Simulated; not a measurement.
C$_{2}$H$_{9}$AsIn (SMILES [CH3][In+]([CH3])<-[AsH3]), charge +1, singlet, at a GFN2-xTB geometry (such geometries of metal compounds can be far from the true shape) (all electrons, no relativity). Base run: the program with HF/STO-3G.

The input:
Input:
```yaml
crystal:
  periodic: [false, false, false]
  atoms:
    - {symbol: In, position_ang: [0.01448052, 1.00741804, 0.39069057]}
    - {symbol: C, position_ang: [1.76554671, 1.72158091, -0.86427881]}
    - {symbol: H, position_ang: [2.60360748, 1.05978727, -0.64609188]}
    - {symbol: H, position_ang: [1.99109584, 2.75167896, -0.59060182]}
    - {symbol: H, position_ang: [1.46231798, 1.64559351, -1.90833732]}
    - {symbol: C, position_ang: [-1.72780111, 0.72335192, 1.81732863]}
    - {symbol: H, position_ang: [-2.59876180, 0.47184257, 1.21244938]}
    - {symbol: H, position_ang: [-1.88036049, 1.65199332, 2.36603465]}
    - {symbol: H, position_ang: [-1.46126832, -0.09428393, 2.48684828]}
    - {symbol: As, position_ang: [-0.02875578, -1.92117332, -0.74890485]}
    - {symbol: H, position_ang: [0.48887232, -3.07944496, 0.03121213]}
    - {symbol: H, position_ang: [0.67231523, -2.37743087, -1.98069063]}
    - {symbol: H, position_ang: [-1.26489629, -2.66409712, -1.11909996]}
basis:
  gaussian:
    orbitals: STO-3G
hamiltonian:
  xc: hf
total_charge: 1
```

Each row names what was changed in the base input (with any setting that the change needs).

| change | ΔE vs base (eV) | <S^2> |
|---|---|---|
| base | 0.00 | 0.000 |
| charge = 2; multiplicity = 4 | 16.13 | 3.776 |
| charge = 2; multiplicity = 4; reference = restricted open-shell | 16.25 | 3.750 |
| charge = 3; multiplicity = 1 | 32.28 | 0.000 |
| charge = 1; multiplicity = 5 | 8.76 | 6.014 |
| charge = 1; multiplicity = 3 | 5.34 | 2.243 |
| reference = unrestricted | 0.00 | 0.000 |
| charge = 0; multiplicity = 2 | -0.46 | 0.809 |
| charge = 2; multiplicity = 2 | 11.84 | 0.945 |
| charge = 1; multiplicity = 3; reference = restricted open-shell | 5.63 | 2.000 |
| charge = 1; multiplicity = 5; reference = restricted open-shell | 8.85 | 6.000 |

All states are at the same geometry, so the differences are vertical. Another spin state of an ion may lie lower. Anions depend strongly on diffuse functions, and one that lies above the neutral species isn't bound at this level. A row whose <S^2> is well above S(S+1) is a mixture of spin states.
